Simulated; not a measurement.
(1) Predict a relaxed structure of (NMe2)2Ti(OSiH2)2O (C4H16N2O3Si2Ti), charge 0, singlet, at PBE-D4/def2-SVP.

Answers

(1) 
```csv
atom,x (Å),y (Å),z (Å)
Ti1,0.070,0.134,0.018
N2,-1.282,-1.161,0.341
C3,-1.470,-2.462,-0.262
C4,-2.281,-0.827,1.339
N5,1.206,-0.573,-1.319
C6,2.385,-1.353,-1.001
C7,1.004,-0.310,-2.729
O8,-0.695,1.747,-0.443
Si9,-0.697,3.249,0.301
O10,0.245,3.173,1.691
Si11,1.074,1.945,2.484
O12,0.947,0.533,1.590
H13,-1.434,-3.282,0.498
H14,-0.681,-2.658,-1.014
H15,-2.461,-2.545,-0.773
H16,-2.284,-1.554,2.187
H17,-2.091,0.179,1.770
H18,-3.312,-0.812,0.908
H19,2.488,-1.475,0.098
H20,3.319,-0.866,-1.374
H21,2.341,-2.373,-1.455
H22,1.873,0.228,-3.181
H23,0.863,-1.254,-3.310
H24,0.104,0.321,-2.884
H25,-2.096,3.624,0.693
H26,-0.106,4.275,-0.621
H27,0.457,1.751,3.839
H28,2.516,2.343,2.607
```
Point group Cs (tolerance 0.1 Å). The metal has 4 neighbours: N 1.90 Å, N 1.89 Å, O 1.84 Å, O 1.84 Å. This is one stationary point.

The PBE-D4/def2-SVP relaxation behind this (28 atoms in its input) took 57 s of wall time on one NVIDIA H100 GPU, with 2 threads of AMD EPYC 7R13. The host and GPU were shared with other jobs. The program was a development build.
